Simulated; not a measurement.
CH5AlN2, SMILES `N=[CH][AlH][NH2]`, 9 atoms. Total charge 0; spin multiplicity 1. All runs use 2 threads of an Arm Neoverse V2 on a shared host. Correlated methods freeze the cores.

Problem. Give the basis size and wall time and peak host memory of each of these runs. RKS ωB97M-V/def2-SVP energy; RKS ωB97M-V/def2-QZVPP energy; RKS PBE-QIDH (frozen core)/def2-TZVPP energy; RHF-CCSD(T)/def2-SVP energy; RKS BHLYP-D4/def2-TZVPP energy; direct RPA on PBE orbitals/def2-TZVPP energy; RKS PBE0-D4/def2-TZVPP energy; RHF-MP2/def2-QZVPP energy; RKS PBE0-D4/def2-TZVP frequencies; RKS PBE0-D4/def2-SVP energy; RKS PBE0-D4/def2-TZVP relaxation (6 steps); RKS PBE0-D4/def2-QZVPP energy. (Estimate.)

Solution. Computed: Other jobs shared the machine, so times are rough.

| level | job | functions | wall time | peak host memory (GiB) |
| --- | --- | --- | --- | --- |
| RKS PBE0-D4/def2-SVP | energy | 85 | 0.85 s | 0.38 |
| RHF-CCSD(T)/def2-SVP | energy | 85 | 2.1 s | 0.38 |
| RKS PBE0-D4/def2-TZVPP | energy | 205 | 2.1 s | 0.36 |
| RKS BHLYP-D4/def2-TZVPP | energy | 205 | 2.2 s | 0.38 |
| RKS ωB97M-V/def2-SVP | energy | 85 | 3.9 s | 0.38 |
| RKS PBE-QIDH (frozen core)/def2-TZVPP | energy | 205 | 4.3 s | 0.39 |
| direct RPA on PBE orbitals/def2-TZVPP | energy | 205 | 4.9 s | 0.4 |
| RKS PBE0-D4/def2-QZVPP | energy | 391 | 5.5 s | 0.96 |
| RKS ωB97M-V/def2-QZVPP | energy | 391 | 14 s | 1.1 |
| RHF-MP2/def2-QZVPP | energy | 391 | 15 s | 1.6 |
| RKS PBE0-D4/def2-TZVP | relaxation (6 steps) | 160 | 17 s | 0.31 |
| RKS PBE0-D4/def2-TZVP | frequencies | 160 | 90 s | 0.38 |
